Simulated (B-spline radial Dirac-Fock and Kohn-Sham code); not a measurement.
**What relativity does to the binding energies of Bh⁸⁶⁺**

System: Bh⁸⁶⁺ in the configuration [Ar] 3d3 (predicted ground configuration).

Both columns are ΔSCF binding energies of the configuration average from a B-spline atomic structure program: non-relativistic Hartree-Fock with a point nucleus, and Dirac-Fock with a finite nucleus and the Coulomb interaction alone, averaged over the two j levels with weights 2j+1.

```tsv
shell	Hartree-Fock (eV)	Dirac-Fock (eV)	shift (eV)	shift (%)
1s	145801.8	178096.0	+32294.27	+22.15
2s	32220.5	41717.1	+9496.62	+29.47
2p	31571.3	35082.9	+3511.56	+11.12
3s	13129.0	15991.2	+2862.15	+21.80
3p	12836.7	14084.3	+1247.52	+9.72
3d	12418.8	12604.7	+185.85	+1.50
```

Relativity binds 1s, 2s, 2p, 3s, 3p, 3d more strongly, among those listed most of all 2s in relative terms.

Values without a named source are computed, but for edge energies of neutral atoms, which are taken from tables.
